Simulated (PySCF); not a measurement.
This PySCF input asks for the NMR shieldings of SMILES N#CC[C@H](F)[CH2][GeH3], C₄H₈FGeN; the geometry comes from GFN2-xTB.

```python
import basis_set_exchange as bse
import numpy as np
from pyscf import gto, dft
from pyscf.prop import nmr

atoms = """
N    -2.313700    2.589989    0.043706
C    -2.137397    1.468154   -0.080820
C    -1.896962    0.057853   -0.241326
C    -0.443050   -0.193566   -0.651890
F    -0.284346   -1.561310   -0.853178
C     0.577544    0.242130    0.377426
Ge    2.287986   -0.669851   -0.026895
H    -2.572741   -0.335731   -1.006422
H    -2.105654   -0.451752    0.704227
H    -0.234215    0.267381   -1.625244
H     0.241904   -0.039596    1.377033
H     0.674107    1.326754    0.356608
H     3.402720   -0.025899    0.732647
H     2.578981   -0.558290   -1.486815
H     2.220410   -2.108276    0.347719
"""
names = dict.fromkeys(["N", "C", "F", "Ge", "H"], "pcSseg-1")
basis = {el: gto.basis.parse(bse.get_basis(n, elements=[el], fmt="nwchem")) for el, n in names.items()}
mol = gto.M(atom=atoms, basis=basis, charge=0, verbose=0)
mf = dft.RKS(mol, xc="PBE0")
mf.grids.level = 2
mf.grids.alignment = dft.numint.BLKSIZE   # the property module wants whole blocks of grid points
mf.conv_tol = 1e-9
mf.kernel()

calc = nmr.RKS(mf)   # GIAO
C = mf.mo_coeff
Co = C[:, mf.mo_occ > 0]
resp = mf.gen_response(singlet=True, hermi=2)
def vind(x):   # induced exchange potential for any number of trial vectors
    d = np.einsum("pi,xij,qj->xpq", C, 2 * x.reshape(-1, C.shape[1], Co.shape[1]), Co, optimize=True)
    return np.einsum("xpq,pi,qj->xij", resp(d - d.transpose(0, 2, 1)), C, Co, optimize=True).ravel()
mo1, _ = nmr.rhf.solve_mo1(calc, with_cphf=vind)
sigma = calc.kernel(mo1)
for i, s in enumerate(sigma):   # ppm
    print("%2d %-2s %9.2f" % (i, mol.atom_pure_symbol(i), np.trace(s) / 3))
```

Question: Give the expected output.

Answer: 
```
 0 N     -37.93
 1 C      66.36
 2 C     159.41
 3 C      93.39
 4 F     360.18
 5 C     166.15
 6 Ge   1572.45
 7 H      28.71
 8 H      29.29
 9 H      26.83
10 H      30.38
11 H      29.93
12 H      28.16
13 H      28.13
14 H      28.03
```

These numbers come from an equivalent density-fitted implementation of the same equations, which agrees with the script to about 0.01 ppm for H and up to a few tenths of a ppm for heavy atoms, so last digits may differ.

Relativistic effects, spin–orbit coupling among them, are left out; they matter for Ge and for the light atoms bonded to it.

Size and cost of the density-fitted run: 183 basis functions, 53 s wall time on 1 thread of an Arm Neoverse N1, shared host; peak memory 0.96 GiB.
